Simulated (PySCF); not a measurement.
**Spin–spin coupling constants**

Cartesian coordinates in Å; atom numbers follow the order of the lines, from 1:
```xyz
16

C     2.137    0.528   -0.327
C     0.865   -0.131   -0.830
C    -0.086   -0.528    0.285
C    -1.447   -1.028   -0.206
O    -2.264    0.121   -0.111
C    -1.692    1.027    0.709
O    -2.201    2.036    1.070
O    -0.457    0.613    1.055
H     1.904    1.436    0.247
H     2.703   -0.149    0.333
H     2.795    0.809   -1.162
H     0.327    0.542   -1.520
H     1.100   -1.042   -1.407
H     0.399   -1.242    0.968
H    -1.862   -1.827    0.431
H    -1.427   -1.375   -1.248
```

Indirect spin–spin couplings were computed at B3LYP/pcJ-1 (without the spin–dipole term) (PySCF 2.14) on a PBE0-D3(BJ)/def2-SVP structure, for the isolated molecule, without vibrational or relativistic corrections. Couplings are averaged over pairs made equivalent by symmetry, fast rotation or ring inversion, so a value needn't be that of the named pair in this geometry, while other rotamers aren't included; one pair stands for each set, and the list holds a selection of those of at least 0.8 Hz over up to four bonds, among pairs with at least one C or H atom (others weren't computed).

Isotopes: $^{13}$C, $^{1}$H, $^{17}$O. Couplings to quadrupolar nuclei such as 17O and 33S are rarely resolved in practice.

| pair | bonds | J (Hz) |
| --- | --- | --- |
| C1, C2 | 1 | 37.7 |
| C1, H9 | 1 | 134.1 |
| C2, C3 | 1 | ? |
| C2, H12 | 1 | ? |
| C2, H13 | 1 | 129.7 |
| C3, C4 | 1 | 32.0 |
| C3, O8 | 1 | 22.7 |
| C3, H14 | 1 | 157.4 |
| C4, O5 | 1 | ? |
| C4, H15 | 1 | 156.0 |
| C4, H16 | 1 | 157.9 |
| O5, C6 | 1 | 29.4 |
| C6, O7 | 1 | 21.9 |
| C6, O8 | 1 | ? |
| C1, H13 | 2 | -4.1 |
| C2, C4 | 2 | 1.2 |
| C2, H9 | 2 | ? |
| C4, H14 | 2 | 1.2 |
| O5, H16 | 2 | -10.5 |
| O8, H14 | 2 | -11.2 |
| C1, O8 | 3 | ? |
| C2, H16 | 3 | ? |
| C4, H13 | 3 | ? |
| C6, H14 | 3 | 6.6 |
| O8, H13 | 3 | -6.8 |
| H9, H13 | 3 | 8.4 |

**Question.** Estimate the withheld couplings, with signs.

**Answer.** 
- $^{1}J$(C2,C3) = 39.3 Hz (bond length 1.518 Å)
- $^{1}J$(C2,H12) = 132.1 Hz (bond length 1.104 Å, sp3 carbon)
- $^{1}J$(C4,O5) = 22.6 Hz (bond length 1.413 Å)
- $^{1}J$(C6,O8) = 29.7 Hz (bond length 1.348 Å)
- $^{2}J$(C2,H9) = -3.6 Hz (mean over equivalent pairs that range from -4.6 to -2.8 Hz in this conformer)
- $^{3}J$(C1,O8) = -1.0 Hz (dihedral angle 59°)
- $^{3}J$(C2,H16) = 5.8 Hz (dihedral angle 21°)
- $^{3}J$(C4,H13) = 1.8 Hz (dihedral angle 65°)

Cost: the B3LYP/pcJ-1 indirect spin-spin coupling run behind this (16 atoms in its input) needed 73 s of wall time on one thread (processor not recorded).
